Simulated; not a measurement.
Species: Rf96+. Configuration: [He] 2s2 2p4.

Calculated with a radial shooting solver on a logarithmic mesh with Libxc functionals: scalar-relativistic Kohn-Sham, r2SCAN, spin-polarised, spherical densities, finite nucleus; open shells are filled with parallel spins first (spin-orbit coupling, left out, can overturn this in heavy ions); meta-GGA in the generalised Kohn-Sham scheme; Fermi nuclear charge, rms radius 5.95 fm (estimated from 0.836 A^(1/3) + 0.57 fm).

Energy parts (eV):
| part | energy |
|---|---|
| total | -589073.06 |
| kinetic | 818410.48 |
| electron-nucleus | -1426278.34 |
| Hartree | 23794.86 |
| exchange-correlation | -5000.06 |

Orbitals (lengths in bohr, moments of r in powers of bohr):
orbital,occ.,eigenvalue (eV),<1/r>
1s up,1,-170016.0,156.5
1s down,1,-169945.5,156.6
2s up,1,-42272.48,37.73
2s down,1,-42164.91,37.67
2p up,3,-35714.29,29.01
2p down,1,-35590.94,28.97
3s up,0,-17342.73,14.90
3s down,0,-17299.95,14.86
3p up,0,-15445.36,12.44
3p down,0,-15402.84,12.40

The highest occupied level is 2p down at -35591 eV. The spin density at the nucleus is -2013 e/bohr^3 (1s -6052, 2s 4038). The electron density at the nucleus is 1.875e+07 e/bohr^3 (large components only). For comparison, the ionisation energy in NIST's Atomic Spectra Database is 34100 eV (theoretical). In exact Kohn-Sham theory the highest level is minus the ionisation energy, but local and semilocal functionals leave it too shallow, through self-interaction and a potential that decays too fast; potentials with the right tail come closer. Summed over all electrons, <r^2> = 0.01520 bohr^2, which gives a Langevin (diamagnetic) susceptibility term of -0.012 x 10^-6 cm^3/mol.

The calculation behind this took 0.06 s on one thread (processor not recorded).
